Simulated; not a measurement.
Mulliken charges of `B[CH2][SnH2][Cl]` from PBE/def2-TZVPP (PBE0-D4/def2-TZVP geometry).

```
atom   x (Å)   y (Å)   z (Å)  charge (e)
  B1  -1.115   1.098  -0.107      -0.205
  C2  -0.136   0.518   0.899      -0.339
 Sn3   0.903  -0.832  -0.466       0.739
 Cl4   0.084  -2.953   0.055      -0.361
  H5  -2.142   0.530  -0.351       0.031
  H6  -0.824   2.070  -0.745       0.018
  H7  -0.508  -0.181   1.649       0.155
  H8   0.658   1.156   1.289       0.147
  H9   2.563  -0.848  -0.094      -0.095
 H10   0.600  -0.607  -2.125      -0.090
```

Question: By hand: the dipole of these point charges (1 e Å = 4.8032 D).

Answer: Σ q r = (0.551, 0.381, -0.026) e Å, of length 0.670 e Å = 3.22 D.

Question: How does the dipole of the full density compare? (Estimate.)

Answer: Computed: (0.327, 0.319, 0.049) e Å, 2.21 D; the point charges give 1.46 times that, at 13° from its direction.

Point charges leave out the atoms' own dipoles, such as those of lone pairs, and Mulliken's split depends on the basis, so the two needn't agree.

Wall-clock times of runs on this molecule (10 atoms): PBE0-D4/def2-TZVPP single point, 3.1 s; PBE0-D4/def2-TZVP relaxation, 45 s. They ran on 4 threads of Arm Neoverse V1. The hosts were shared with other jobs. The program was a development build.
